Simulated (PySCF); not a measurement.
Field gradients from PBE0/pcSseg-1 densities (PySCF, non-relativistic) at GFN2-xTB geometries, isolated species, one conformer each; χzz is the principal value of largest magnitude, with Q(14N) = 0.02044 b, Q(35Cl) = −0.0817 b, Q(17O) = −0.0256 b. GFN2-xTB bond lengths can be off by several hundredths of an ångström, more for odd bonds, and the gradients follow them. The small basis limits the accuracy of the gradients.

**Question.** Rank these 14N sites by the size of the quadrupole coupling, smallest first.
A. N4 (hydrazine nitrogen) in `[CH3:1][CH2:2][CH2:3][N:4]([NH2:5])[SiH:6]([CH3:7])[CH3:8]`
B. The C=N nitrogen of `C=C[SiH2]N=C`
C. N3 (hydrazine nitrogen) in `[CH3:1][CH2:2][N:3]([CH3:4])[N:5]([SiH3:6])[CH2:7][CH3:8]`
D. The secondary amine nitrogen of `CC[C@@]1(C(F)F)CCN1`
E. N6 (pyridine-type nitrogen) in `[O:1]=[C:2]([O-:3])[c:4]1[cH:5][n:6][s:7][n:8]1`
F. N4 (pyrrole-type nitrogen) in `[CH2:1]=[CH:2][CH2:3][n:4]1[n:5][c:6]([Cl:7])[c:8]([S:9][CH3:10])[n:11]1`

**Answer.** F (3.907 MHz), E (4.657 MHz), B (5.040 MHz), D (5.672 MHz), A (6.598 MHz), C (7.087 MHz).

**Question.** Rank these 35Cl sites by the size of the quadrupole coupling, smallest first.
A. Cl3 (alkyl chlorine) in `[Cl:1][CH:2]([Cl:3])[Si@H:4]([Cl:5])[CH2:6][CH:7]1[CH2:8][CH2:9]1`
B. The chlorine bonded to C of `CC/C=C(/F)C(=O)Cl`
C. The aryl chlorine of `CC1=CCc2cc(Cl)ccc21`
D. The chlorine bonded to C of `C[C@@]1(F)C[C@H]1C(=O)Cl`
E. Cl5 (alkyl chlorine) in `[CH:1]#[C:2][C:3]([Cl:4])([Cl:5])[C@@H:6]1[O:7][C:8](=[O:9])[CH:10]=[C:11]1[F:12]`
F. Cl5 (vinyl chlorine) in `[CH3:1]/[C:2]([SiH3:3])=[C:4](/[Cl:5])[CH2:6][CH:7]([Cl:8])[Cl:9]`

**Answer.** D (62.77 MHz), B (65.47 MHz), F (68.57 MHz), C (74.30 MHz), A (79.02 MHz), E (84.08 MHz).

**Question.** These 17O couplings (χzz in MHz, η) are listed in rising order: (-10.86, 0.57); (-6.855, 0.09); (9.243, 0.34). Assign them to: the carbonyl oxygen of `C[C@@]1(F)C[C@H]1C(=O)Cl`; O7 (ester single-bonded oxygen) in `[CH:1]#[C:2][C:3]([Cl:4])([Cl:5])[C@@H:6]1[O:7][C:8](=[O:9])[CH:10]=[C:11]1[F:12]`; the siloxane oxygen of `[SiH3]O[SiH2]CCl`.

**Answer.** -10.86 MHz, η 0.57: O7 (ester single-bonded oxygen) in `[CH:1]#[C:2][C:3]([Cl:4])([Cl:5])[C@@H:6]1[O:7][C:8](=[O:9])[CH:10]=[C:11]1[F:12]`; -6.855 MHz, η 0.09: the siloxane oxygen of `[SiH3]O[SiH2]CCl`; 9.243 MHz, η 0.34: the carbonyl oxygen of `C[C@@]1(F)C[C@H]1C(=O)Cl`.

All sites together:

| nucleus | site | Vzz (au) | η | χzz (MHz) |
| --- | --- | --- | --- | --- |
| 14N | the C=N nitrogen of C=C[SiH2]N=C | -1.049 | 0.79 | -5.040 |
| 14N | N4 (pyrrole-type nitrogen) in [CH2:1]=[CH:2][CH2:3][n:4]1[n:5][c:6]([Cl:7])[c:8]([S:9][CH3:10])[n:11]1 | -0.813 | 0.46 | -3.907 |
| 14N | N3 (hydrazine nitrogen) in [CH3:1][CH2:2][N:3]([CH3:4])[N:5]([SiH3:6])[CH2:7][CH3:8] | -1.476 | 0.39 | -7.087 |
| 14N | the secondary amine nitrogen of CC[C@@]1(C(F)F)CCN1 | -1.181 | 0.06 | -5.672 |
| 14N | N4 (hydrazine nitrogen) in [CH3:1][CH2:2][CH2:3][N:4]([NH2:5])[SiH:6]([CH3:7])[CH3:8] | -1.374 | 0.60 | -6.598 |
| 14N | N6 (pyridine-type nitrogen) in [O:1]=[C:2]([O-:3])[c:4]1[cH:5][n:6][s:7][n:8]1 | -0.970 | 0.08 | -4.657 |
| 35Cl | Cl5 (alkyl chlorine) in [CH:1]#[C:2][C:3]([Cl:4])([Cl:5])[C@@H:6]1[O:7][C:8](=[O:9])[CH:10]=[C:11]1[F:12] | 4.380 | 0.02 | -84.08 |
| 35Cl | Cl3 (alkyl chlorine) in [Cl:1][CH:2]([Cl:3])[Si@H:4]([Cl:5])[CH2:6][CH:7]1[CH2:8][CH2:9]1 | 4.116 | 0.05 | -79.02 |
| 35Cl | the chlorine bonded to C of CC/C=C(/F)C(=O)Cl | 3.411 | 0.34 | -65.47 |
| 35Cl | the aryl chlorine of CC1=CCc2cc(Cl)ccc21 | 3.871 | 0.08 | -74.30 |
| 35Cl | Cl5 (vinyl chlorine) in [CH3:1]/[C:2]([SiH3:3])=[C:4](/[Cl:5])[CH2:6][CH:7]([Cl:8])[Cl:9] | 3.572 | 0.07 | -68.57 |
| 35Cl | the chlorine bonded to C of C[C@@]1(F)C[C@H]1C(=O)Cl | 3.270 | 0.31 | -62.77 |
| 17O | the carbonyl oxygen of C[C@@]1(F)C[C@H]1C(=O)Cl | -1.537 | 0.34 | 9.243 |
| 17O | O7 (ester single-bonded oxygen) in [CH:1]#[C:2][C:3]([Cl:4])([Cl:5])[C@@H:6]1[O:7][C:8](=[O:9])[CH:10]=[C:11]1[F:12] | 1.805 | 0.57 | -10.86 |
| 17O | the siloxane oxygen of [SiH3]O[SiH2]CCl | 1.140 | 0.09 | -6.855 |

Timing: 13 timed runs behind this (PBE0/pcSseg-1 NMR shielding; inputs of 9 to 24 atoms) needed 14 to 94 s of wall time each (median 48 s), on one thread of various Arm Neoverse and Intel Xeon processors (where recorded). Some hosts were shared with other jobs, which can slow a run.
